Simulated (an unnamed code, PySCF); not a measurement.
System: NH$_{4}$ (charge 0, doublet). SMILES: N.[H]
Geometry from a B3LYP-D3(BJ)/def2-TZVP (unnamed code) optimisation:
```
N
H 1 1.0127
H 1 1.0127 2 108.29
H 1 1.0127 2 108.29 3 -117.21
H 3 2.3974 1 87.35 2 -58.60
```
Charge 0, spin multiplicity 2.

Property: vertical ionisation energy (to the triplet state of charge +1; each state is the SCF solution reached for its spin; the molecule has degenerate orbitals, so one determinant may break the symmetry), in eV. Cores are frozen in the correlated levels unless marked. Open shells are spin-unrestricted. No spin-orbit coupling. Non-relativistic. Basis-set limits of correlation are two-point, X^-3; Hartree-Fock from the larger set. The bracket is a focal-point correction in the basis named.

```
level                                                          program  vertical ionisation energy (eV)
-------------------------------------------------------------  -------  -------------------------------
HF/aug-cc-pVDZ                                                 unnamed                             9.25
SVWN5/def2-TZVPD                                               unnamed                            11.25
M06-2X/def2-TZVPD                                                PySCF                            10.88
MP2/def2-QZVPPD                                                unnamed                            10.88
RI-MP2/aug-cc-pVTZ                                             unnamed                            10.85
RI-MP2/CBS(def2-TZVPPD,def2-QZVPPD)                            unnamed                            10.94
SCS-MP2/def2-TZVPPD                                            unnamed                            10.76
SCS-MP2/def2-QZVPPD                                            unnamed                            10.84
CCSD/aug-cc-pVDZ                                               unnamed                            10.56
CCSD/def2-TZVPPD                                               unnamed                            10.65
CCSD(T)/def2-SVPD                                              unnamed                            10.62
CCSD(T)/aug-cc-pVTZ                                            unnamed                            10.78
RI-MP2/CBS(aug-cc-pVTZ,aug-cc-pVQZ)+[CCSD(T)-MP2]/aug-cc-pVDZ  unnamed                            10.89
RI-MP2/CBS(def2-TZVPPD,def2-QZVPPD)+[CCSD(T)-MP2]/def2-TZVPPD  unnamed                            10.87
CCSD(T)/CBS(def2-TZVPPD,def2-QZVPPD)                           unnamed                            10.85
```

For comparison, minus the highest occupied orbital energy (PySCF): 6.10 eV at BP86/def2-TZVPD, 6.81 eV at TPSSh/def2-TZVPD, 7.58 eV at PW6B95/def2-TZVPD.
